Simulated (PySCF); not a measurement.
Compounds:

A. `C=N/C=C/CC`
B. SMILES C=CPc1cccnc1
C. SMILES C=N[Si@@H]([SiH2]N=C)OC
D. `InChI=1S/C8H7N/c1-2-5-8-6-3-4-7-9-8/h3-4,6-7H,1H3`
E. `CO[C@@]1(C(=O)Cl)C[C@@]1(C)F`

Spectrum 1. $^{1}$H NMR (400 MHz, computed): δ 3.61 (s, 3H), 1.71 (m, 1H), 1.69 (m, 3H), 1.33 (m, 1H). $^{13}$C{$^{1}$H} NMR (computed): δ 187.5 (C), 91.8 (C), 73.9 (C), 58.3 (CH3), 28.4 (CH2), 16.9 (CH3).

Spectrum 2. $^{1}$H NMR (400 MHz, computed): δ 9.09 (m, 1H), 8.85 (d, 1H), 7.97 (m, 1H), 7.39 (m, 1H), 6.26 (m, 1H), 5.95 (m, 1H), 5.79 (m, 1H), 4.85 (m, 1H). $^{13}$C{$^{1}$H} NMR (computed): δ 157.9 (CH), 154.4 (CH), 146.8 (CH), 144.7 (CH), 139.8 (C), 128.9 (CH2), 127.9 (CH).

Spectrum 3. $^{1}$H NMR (400 MHz, computed): δ 7.50 (d, 1H), 7.06 (d, 1H), 6.82 (m, 1H), 6.66 (m, 1H), 2.27 (m, 2H), 1.16 (t, 3H). $^{13}$C{$^{1}$H} NMR (computed): δ 152.2 (CH2), 151.0 (CH), 148.3 (CH), 29.7 (CH2), 17.0 (CH3).

Spectrum 4. $^{1}$H NMR (400 MHz, computed): δ 8.97 (m, 1H), 8.82 (m, 1H), 8.68 (m, 1H), 8.54 (m, 1H), 5.51 (m, 1H), 5.27 (m, 1H), 5.13 (m, 1H), 3.77 (s, 3H). $^{13}$C{$^{1}$H} NMR (computed): δ 173.4 (CH2), 170.6 (CH2), 52.8 (CH3).

Spectrum 5. $^{1}$H NMR (400 MHz, computed): δ 8.89 (d, 1H), 7.83 (m, 1H), 7.56 (d, 1H), 7.23 (m, 1H), 2.31 (s, 3H). $^{13}$C{$^{1}$H} NMR (computed): δ 155.4 (CH), 149.0 (C), 141.3 (CH), 133.6 (CH), 126.2 (CH), 96.0 (C), 87.6 (C), 5.7 (CH3).

PySCF 2.14.0 with density-fitted response routines calculation with GIAO PBE0/pcSseg-1 shieldings and geometry from GFN2-xTB; one computed conformer, rapidly exchanging positions averaged, non-relativistic, no solvent model.

Scale: TMS for $^{1}$H (σref 31.72), $^{13}$C (σref 186.93) (reference shieldings calculated alike). Splittings of carbon signals by F and P are missing where no couplings were computed. Where no couplings were computed, multiplicities follow the n + 1 count of equivalent neighbours, and m marks all less simple cases (inequivalent or close neighbours, rings, F or P nearby). Shifts are as computed. Against solution values, carbons near 30 ppm lie about +3 ppm off and those near 130 ppm about +5 ppm; carbons on Cl a further +6 ppm. Of 1211 compounds with measured shifts, 218 miss one by over three times the rms of a fit or turn the order of signals round; such compounds aren't used in these exercises. Carbons bonded to Cl come out too deshielded.

Match each spectrum to its structure.

## Answers

1–E, 2–B, 3–A, 4–C, 5–D.

- Spectrum 1 (E): 6 $^{13}$C signals; δC 91.8 is a three-membered-ring carbon; δC 73.9 is a three-membered-ring carbon.
- Spectrum 2 (B): 7 $^{13}$C signals; δC 157.9 is an aromatic CH next to a ring nitrogen; δC 154.4 is an aromatic CH next to a ring nitrogen.
- Spectrum 3 (A): 5 $^{13}$C signals; δC 151.0 is an alkene CH; δC 148.3 is an alkene CH.
- Spectrum 4 (C): 3 $^{13}$C signals; δC 52.8 is a methyl carbon bonded to O; δH 3.77 is the hydrogen on a methyl carbon bonded to O.
- Spectrum 5 (D): 8 $^{13}$C signals; δC 155.4 is an aromatic CH next to a ring nitrogen; δC 133.6 is an aromatic CH.

Run times: 5 timed runs behind this (PBE0/pcSseg-1 NMR shielding; inputs of 15 to 18 atoms) took 27 s to 2.2 min of wall time each (median 42 s), on one thread of various Arm Neoverse and Intel Xeon processors (where recorded). Some hosts were shared with other jobs, which can slow a run.
